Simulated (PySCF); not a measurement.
Constitutional and geometric isomers with formula C2H7NO. Isolated molecules, 0 K electronic values unless said otherwise. One relaxed conformer stands for each flexible species; it need not be the lowest. Strings in code marks are SMILES.

The numbers are results of B3LYP-D3(BJ)/def2-TZVP in PySCF 2.14.0, not measurements. All candidates: neutral, multiplicity 1. B3LYP has the VWN-RPA correlation part, as in Gaussian. Delta-SCF ions had no search for a lower state. Excitations are Tamm–Dancoff values on a coarser integration grid. The basis has no diffuse functions, so Rydberg states are missing or too high.

```
Quantity                                  Value
--------------------------------------  -------
HOMO–LUMO gap                           7.69 eV
vertical ionisation energy (Delta-SCF)  9.51 eV
S1 excitation (TDA)                     6.59 eV
```

**Question.** Name which member has these values.
A) `COCN`
B) `C[C@@H](N)O`
C) `CNCO` (C–N–C–O torsion 171°, N–C–O–H torsion -49°)

**Answer.** A, `COCN`. The others give `CNCO` (C–N–C–O torsion 171°, N–C–O–H torsion -49°): 7.43 eV, 9.17 eV, 6.30 eV; `C[C@@H](N)O`: 7.80 eV, 9.94 eV, 6.82 eV
